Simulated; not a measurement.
Results of a calculation; reference values are marked as such.
Spin polarisation of the 6d4 shell in Bh+. Start: [Rn] 5f14 6d(up 2, down 2) 7s2; electrons of 6d are moved from spin down to spin up, other shells keep equal spins. Code: a radial shooting solver on a logarithmic mesh with Libxc functionals. Model: scalar-relativistic Kohn-Sham, LDA (Slater exchange, Perdew-Wang correlation), spin-polarised, spherical densities, finite nucleus; Fermi nuclear charge, rms radius of each element as measured or else 0.836 A^(1/3) + 0.57 fm.

| moment (Bohr magnetons) | E - E(0) (eV) | e(6d up) (eV) | e(6d down) (eV) | 7s down minus up (eV) |
|---|---|---|---|---|
| 0 | 0.000 | -13.275 | -13.275 | 0.000 |
| 1 | -0.125 | -13.512 | -13.012 | 0.404 |
| 2 | -0.500 | -13.723 | -12.719 | 0.814 |
| 3 | -1.130 | -13.910 | -12.394 | 1.233 |
| 4 | -2.018 | -14.072 | -12.033 | 1.664 |

At moment 4 the spin-polarisation energy is -2.018 eV and the 6d exchange splitting 2.040 eV, that is 0.510 eV per Bohr magneton; E = -I m^2/4 would give I = 0.504 eV.

Run times: 5 timed runs behind this took 0.35 to 0.37 s of wall time each (median 0.35 s), on one thread (processor not recorded).
